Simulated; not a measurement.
Se3+, 31 electrons, occupied as [Ar] 3d10 4s2 4p1 (the NIST ground configuration). Calculated with a radial shooting solver on a logarithmic mesh with Libxc functionals: non-relativistic Kohn-Sham, PBEsol, spin-polarised, spherical densities, point nucleus; open shells are filled with parallel spins first.

Local quantities along the radius. ELF = 1/(1 + alpha^2) is the electron localisation function; alpha = (tau - tau_W)/tau_unif compares the Pauli kinetic energy density with that of the uniform gas (summed over spins); -r V(r) is the screened charge that the Kohn-Sham potential of spin up presents (atomic units); r v_xc is r times the local exchange-correlation potential of spin up (hartree bohr); 4 pi r^2 rho is in e/bohr.

r (bohr)    ELF    alpha  -r V(r)    r v_xc  4 pi r^2 rho
0.002865  1.000  0.01852    33.62  -0.09935         2.297
0.003731  1.000  0.02005    33.50   -0.1216         3.672
0.004858  1.000  0.02224    33.34   -0.1492         5.767
0.006326  0.999  0.02545    33.13   -0.1830         8.850
0.008237  0.999  0.03036    32.87   -0.2235         13.18
0.01073   0.999  0.03823    32.52   -0.2708         18.89
0.01397   0.997  0.05163    32.08   -0.3238         25.73
0.01819   0.994  0.07629    31.52   -0.3799         32.89
0.02368   0.984   0.1261    30.83   -0.4345         38.77
0.03083   0.947   0.2371    29.97   -0.4809         41.46
0.04015   0.800   0.4996    28.92   -0.5124         39.98
0.0527    0.469    1.064    27.62   -0.5291         35.86
0.06862   0.293    1.553    26.12   -0.5521         34.06
0.08936   0.411    1.197    24.42   -0.6414         38.41
0.1164    0.681   0.6846    22.50   -0.7709         46.40
0.1515    0.789   0.5171    20.34   -0.8617         48.76
0.1973    0.656   0.7246    18.00   -0.8713         40.06
0.2569    0.298    1.535    15.51   -0.8208         28.74
0.3345    0.324    1.444    13.02   -0.9020         27.23
0.4356    0.665   0.7094    10.60    -1.078         32.24
0.5672    0.777   0.5351    8.389    -1.161         30.05
0.7385    0.674   0.6947    6.650    -1.087         18.99
0.9616    0.345    1.377    5.412   -0.9083         8.741
1.262     0.200    2.001    4.599   -0.7939         4.091
1.644     0.504   0.9917    4.191   -0.8326         2.579
2.14      0.748   0.5799    3.877   -0.7645         1.348
2.787     0.547   0.9107    3.541   -0.5193        0.4053
3.629     0.100    3.008    3.400   -0.3978       0.06025
4.725     0.003    17.84    3.229   -0.2290      0.003748

On this mesh the ELF has minima near r = 0.069, 0.29, 1.3 bohr, which separate the shells, and maxima near 0.15 (0.79), 0.57 (0.78), 2.1 (0.75).

Self-consistent cycle (total energy in hartree, residual of the potential): 1: -2389.223085, 9e+00; 2: -2395.067569, 5e+00; 3: -2397.214194, 6e-01; 4: -2397.227123, 6e-01; 5: -2397.271258, 2e-01; 6: -2397.275201, 4e-02; 7: -2397.275436, 6e-03; 8: -2397.275442, 5e-04; 9: -2397.275442, 4e-05; 10: -2397.275442, 6e-07; 11: -2397.275442, 6e-07; 12: -2397.275442, 2e-07; 13: -2397.275442, 7e-09; 14: -2397.275442, 4e-09.

Timing: the run behind this needed 0.21 s (wall time) on one thread (processor not recorded).
